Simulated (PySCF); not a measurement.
An unknown is described by computed data only.

Formula: C5H4OS.

| Property | Result |
| --- | --- |
| UV, first state | lowest singlet excitation: 3.88 eV (320 nm, f = 0.000) [TDDFT wB97X-D/def2-SVPD] |
| Rotational structure | rotational constants A, B, C: 5.048, 1.804, 1.329 GHz [GFN2-xTB] |
| UV, strongest line | among the 8 lowest singlet transitions: S2 at 4.94 eV (251 nm, f = 0.269) [TDDFT wB97X-D/def2-SVPD] |
| Triplet | lowest triplet excitation (Tamm–Dancoff): 3.19 eV [TDA wB97X-D/def2-SVPD] |
| 1H NMR | chemical shifts (computed TMS as zero) by class: 9.94 (1 H), 8.27 (1 H), 7.63 (1 H), 7.45 (1 H) ppm [GIAO PBE0/pcSseg-1] |
| 13C NMR | chemical shifts (computed TMS as zero) by class: 183.8 (1 C), 152.8 (1 C), 144.0 (1 C), 135.9 (1 C), 133.4 (1 C) ppm [GIAO PBE0/pcSseg-1] |
| Dipole | 3.65 D [wB97X-D/def2-SVPD] |

The electronic properties come from PySCF, for the isolated species, density fitting. Levels stand in brackets. The structure is a single GFN2-xTB conformer in the gas phase; no vibrational or solvent corrections. Each NMR value is the plain mean over a class of atoms that symmetry, rotation or inversion makes alike.

Question: Give a SMILES that accounts for the data.

Answer: Numbering: `[O:1]=[CH:2][c:3]1[cH:4][cH:5][cH:6][s:7]1`. Its formula, C5H4OS, gives 4 degrees of unsaturation: 1 ring and 3 π bonds in the structure found (Kekulé form). 5 carbons fall into 5 classes; from least to most shielded: aldehyde carbon [C2] (183.8 ppm), substituted aromatic carbon [C3] (152.8 ppm), aromatic CH next to a ring sulfur [C6] (144.0 ppm), aromatic CH carbon [C4] (135.9 ppm), aromatic CH carbon [C5] (133.4 ppm). Hydrogen classes from least to most shielded: 1 H on an aldehyde carbon, C2 (9.94 ppm), 1 H on an aromatic CH carbon, C4 (8.27 ppm), 1 H on an aromatic CH next to a ring sulfur, C6 (7.63 ppm), 1 H on an aromatic CH carbon, C5 (7.45 ppm). S1 is mainly HOMO−1→LUMO (weight 0.89); the largest Löwdin shares of the orbital it empties are 0.65 on the aldehyde oxygen, 0.16 on the aldehyde carbon, 0.09 on the formyl hydrogen and 0.08 on the substituted aromatic carbon, of the orbital it fills 0.18 on the aldehyde carbon, 0.17 on the aldehyde oxygen, 0.14 on the aromatic CH next to a ring sulfur and 0.14 on the thiophene-type sulfur. The optimised geometry has point group Cs and is an asymmetric top. Structure: 2-thiophenecarboxaldehyde (`O=Cc1cccs1`). Computed isomers that give other values at the same levels: `O=Cc1ccsc1` (rotational constant A: 6.094 GHz; this holds for the one conformer computed); `O=c1ccscc1` (13C chemical shifts (computed TMS as zero) by class: 178.9 (1 C), 142.5 (2 C), 139.6 (2 C) ppm); `S=c1ccocc1` (13C chemical shifts (computed TMS as zero) by class: 211.1 (1 C), 151.7 (2 C), 136.4 (2 C) ppm). The assignments are read from this structure; whether some other isomer fits the data as well wasn't checked.

The values belong to the conformer `[O:1]=[CH:2][c:3]1[cH:4][cH:5][cH:6][s:7]1`: O1–C2–C3–C4 0°.

Wall-clock times with 11 atoms in the input: PBE0/pcSseg-1 NMR shielding (3 runs), 14 to 15 s each; TDDFT PBE0/def2-SVPD, 20 s; TDDFT wB97X-D/def2-SVPD, 27 s. They ran on one thread (processor not recorded). Each time covers all that its run computed.
